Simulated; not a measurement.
Isolated molecules relaxed with PBE0-D4/def2-TZVP; ΔE leaves out vibrations. CCSD(T)/CBS is the MP2 limit (def2-TZVPP, def2-QZVPP) plus CCSD(T) − MP2 in def2-TZVPP, frozen cores. This one scheme is used for every species. DFT in def2-TZVPP. B3LYP here is the variant with VWN-RPA as its local correlation; programs differ in this. Elements past krypton have def2 core potentials. For In outer-core shells are correlated without core-valence functions, which leaves a few kJ/mol of doubt a bond. One conformer a species, not always the lowest.

Consider the formal exchange of groups at the In–N bond: `C[CH2][In]([NH2])[Cl]` + `CCC` → `C[CH2][In]([Cl])[CH](C)C` + NH₃.

```
             level  ΔE (kJ/mol)  difference from CCSD(T)/CBS
         r2SCAN-D4         42.3                          2.9
           PBE0-D4         39.1                         -0.3
          B3LYP-D4         41.4                          2.0
           ωB97M-V         43.1                          3.7
               PBE         42.4                          3.0
            r2SCAN         44.4                          5.0
              PBE0         44.8                          5.4
             B3LYP         51.1                         11.7
     HF/def2-TZVPP         64.9                         25.5
   CCSD/def2-TZVPP         43.0                          3.6
CCSD(T)/def2-TZVPP         39.6                          0.2
     HF/def2-QZVPP         65.2                         25.8
SCS-MP2/def2-QZVPP         42.2                          2.8
      HF/CBS(def2)         65.3                         25.9
     MP2/CBS(def2)         36.0                         -3.4
    CCSD/CBS(def2)         42.7                          3.3
       CCSD(T)/CBS         39.4                            0
```

Largest T1 diagnostic among the species: 0.013.

In def2-TZVPP, CCSD(T) changes the Hartree–Fock value by −25.3 kJ/mol (the triples alone add −3.4 kJ/mol) and MP2 changes it by −28.7 kJ/mol. The D4 term adds −9.7 kJ/mol with B3LYP and −5.7 kJ/mol with PBE0; it sums over pairs of atoms, weighted by their polarisabilities, and B3LYP, whose exchange is more repulsive, gets the larger term.

CCSD(T)/CBS has its own doubt, a few kJ/mol and more with outer-core shells, so smaller differences from it don't rank the levels.

Wall-clock times of runs on species here (4 to 19 atoms): B97M-V/def2-TZVPP single point (3 runs), 1.2 to 17 s each on 2 threads, plus one NVIDIA H100 GPU for one of the runs; r2SCAN-D4/def2-TZVPP single point (4 runs), 1.4 to 25 s each on 2 threads, plus one NVIDIA H100 GPU for 2 of the runs; MP2/def2-QZVPP single point (3 runs), 19 to 26 s each on 2 threads, plus one NVIDIA H100 GPU for 2 of the runs; PBE0-D4/def2-TZVP vibrational analysis (2 runs), 7.5 s to 1.7 min each on 2 threads. The processor was AMD EPYC 7R13 (where recorded). Some hosts and some GPUs were shared with other jobs. The program was a development build.
